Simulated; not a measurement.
The numbers below are computed, except where a source is named.
Excited configurations of Po+: one electron is placed in a higher orbital outside [Hg] 6p2. The ground configuration is [Hg] 6p3. Level of theory: scalar-relativistic Kohn-Sham, PBE, spin-polarised, spherical densities, finite nucleus; open shells are filled with parallel spins first (spin-orbit coupling, left out, can overturn this in heavy ions); Fermi nuclear charge, rms radius 5.5628 fm (a radial shooting solver on a logarithmic mesh with Libxc functionals). Excitation = E - E(ground); binding = E(ion) - E, where the ion is the core of charge +2; n* = 2/sqrt(2 binding) in atomic units, and the quantum defect is n - n*.

| outer orbital | excitation (eV) | binding (eV) | n* | quantum defect | eigenvalue (eV) | <r> (bohr) |
|---|---|---|---|---|---|---|
| 5f | 13.804 | 3.957 | 3.709 | 1.291 | -2.597 | 7.174 |
| 6d | 10.281 | 7.480 | 2.697 | 3.303 | -5.120 | 4.383 |
| 6f | 14.928 | 2.834 | 4.382 | 1.618 | -2.080 | 12.07 |
| 7s | 8.841 | 8.921 | 2.470 | 4.530 | -6.948 | 4.894 |
| 7p | 11.282 | 6.480 | 2.898 | 4.102 | -5.050 | 6.289 |
| 7d | 13.679 | 4.083 | 3.651 | 3.349 | -3.163 | 9.265 |
| 7f | 15.756 | 2.006 | 5.209 | 1.791 | -1.567 | 18.66 |

The Delta-SCF ionisation energy is 17.762 eV (NIST Atomic Spectra Database: 19 eV, semi-empirical). Self-interaction in the functional shifts the binding energies and quantum defects, so they are the method's values and not measured ones. Open shells are spherical and high-spin; term and fine-structure splittings are not resolved. Spin-orbit splitting is averaged out at the scalar-relativistic level.

Cost: 9 timed runs behind this took 0.31 to 0.49 s of wall time each (median 0.34 s), on one thread (processor not recorded).
